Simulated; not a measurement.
Isomers of CH8O2Si2, relaxed with PBE0-D4/def2-TZVP; electronic energies, one conformer each and not always the lowest. Functionals use def2-TZVPP; CBS adds triple-zeta CCSD(T) − MP2 to the MP2 limit of def2-TZVPP and def2-QZVPP.

**Question.** Order them by energy at frozen-core CCSD(T)/CBS, lowest first. (Best estimate.)
A. `C[SiH](O)O[SiH3]`
B. `CO[SiH2][SiH2]O`
C. `C[SiH2][SiH](O)O`
D. `C[Si](O)(O)[SiH3]`
E. `CO[SiH](O)[SiH3]`
F. `C[SiH](O)[SiH2]O`

**Answer.** A (0.0 kJ/mol), D (113.2 kJ/mol), C (127.3 kJ/mol), F (148.1 kJ/mol), E (220.3 kJ/mol), B (250.3 kJ/mol).

**Question.** How do PBE-D4, PBE0-D4, B2PLYP, HF/CBS(def2) place them (kJ/mol, against `C[SiH](O)O[SiH3]`)? (Best estimate.)

**Answer.** The program gave:
```csv
isomer,PBE-D4,PBE0-D4,B2PLYP,HF/CBS(def2)
`C[SiH](O)[SiH2]O`,119.0,129.6,151.6,179.1
`CO[SiH](O)[SiH3]`,188.2,200.5,218.8,235.1
`CO[SiH2][SiH2]O`,218.5,230.9,248.7,265.2
`C[SiH2][SiH](O)O`,98.2,108.9,131.0,158.9
`C[Si](O)(O)[SiH3]`,83.5,94.1,117.6,146.7
```

Wall times of runs on species here (13 atoms): PBE-D4/def2-TZVPP single point (6 runs), 1.4 to 3.6 s each; CCSD(T)/def2-TZVPP single point (6 runs), 83 s to 5.9 min each. They ran on 4 threads of various AMD EPYC, Arm Neoverse and Intel Xeon processors (where recorded). Some hosts were shared, and the program was a development build.
